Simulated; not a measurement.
Ionisation ladder of hafnium, from Hf44+ to Hf65+. Each ion is in the ground configuration listed by NIST, and IE = E(next ion) - E(this ion). All-electron calculation, scalar-relativistic Kohn-Sham, PBE, spin-unpolarised, spherical densities, point nucleus. Program: a radial shooting solver on a logarithmic mesh with Libxc functionals.

species  configuration  E (hartree)  IE, Delta-SCF (eV)  -e(HOMO) (eV)  HOMO  <r> HOMO (bohr)  IE, NIST (eV)    kind  error (eV)
Hf44+        [Ar] 3d10  -13761.9578              3766.6         3706.5    3d            0.183           3741  theory       +25.6
Hf45+         [Ar] 3d9  -13623.5386              3891.4         3830.6    3d            0.181           3858  theory       +33.4
Hf46+         [Ar] 3d8  -13480.5338              4017.6         3956.1    3d            0.180           3984  theory       +33.6
Hf47+         [Ar] 3d7  -13332.8886              4145.4         4083.1    3d            0.179           4118  theory       +27.4
Hf48+         [Ar] 3d6  -13180.5494              4274.5         4211.6    3d            0.177           4246  theory       +28.5
Hf49+         [Ar] 3d5  -13023.4629              4405.1         4341.5    3d            0.176           4372  theory       +33.1
Hf50+         [Ar] 3d4  -12861.5772              4537.1         4472.8    3d            0.174           4573  theory       -35.9
Hf51+         [Ar] 3d3  -12694.8409              4670.5         4605.5    3d            0.173           4703  theory       -32.5
Hf52+         [Ar] 3d2  -12523.2044              4805.1         4739.6    3d            0.172           4846  theory       -40.9
Hf53+         [Ar] 3d1  -12346.6191              4941.1         4874.9    3d            0.170           4980  theory       -38.9
Hf54+             [Ar]  -12165.0384              5449.2         5391.5    3p            0.191           5350  theory       +99.2
Hf55+     [Ne] 3s2 3p5  -11964.7842              5570.9         5512.8    3p            0.190           5468  theory      +102.9
Hf56+     [Ne] 3s2 3p4  -11760.0590              5693.0         5634.6    3p            0.189           5595  theory       +98.0
Hf57+     [Ne] 3s2 3p3  -11550.8456              5815.4         5756.7    3p            0.189           5713  theory      +102.4
Hf58+     [Ne] 3s2 3p2  -11337.1319              5938.0         5879.2    3p            0.188           6149  theory      -211.0
Hf59+     [Ne] 3s2 3p1  -11118.9126              6060.5         6001.6    3p            0.187           6284  theory      -223.5
Hf60+         [Ne] 3s2  -10896.1928              6572.1         6514.9    3s            0.190           6545  theory       +27.1
Hf61+         [Ne] 3s1  -10654.6736              6690.6         6632.7    3s            0.189           6674  theory       +16.6
Hf62+             [Ne]  -10408.8001             15060.1        14899.9    2p           0.0703          14678  theory      +382.1
Hf63+     [He] 2s2 2p5   -9855.3521             15395.2        15233.7    2p           0.0699          14999  theory      +396.2
Hf64+     [He] 2s2 2p4   -9289.5874             15732.2        15569.4    2p           0.0694          15351  theory      +381.2
Hf65+     [He] 2s2 2p3   -8711.4392             16070.6        15906.7    2p           0.0690          15680  theory      +390.6

Reference values: NIST Atomic Spectra Database (exp. = measured, semi-emp. = semi-empirical, theory = theoretical value adopted there). The ionisation energy per charge of the ion left behind rises most, in proportion, at Hf62+ ([Ne]), from 107.91 to 239.05 eV. Spin polarisation and multiplet splitting are left out, so open shells lie too high by an amount that depends on their filling. Spin-orbit splitting is averaged out at the scalar-relativistic level.

Beside tabulated values, note that spin-unpolarised runs miss the spin-polarisation part of the exchange energy of open shells.

Time and hardware: 23 timed runs behind this took 0.04 to 0.08 s of wall time each (median 0.07 s), on one thread (processor not recorded).
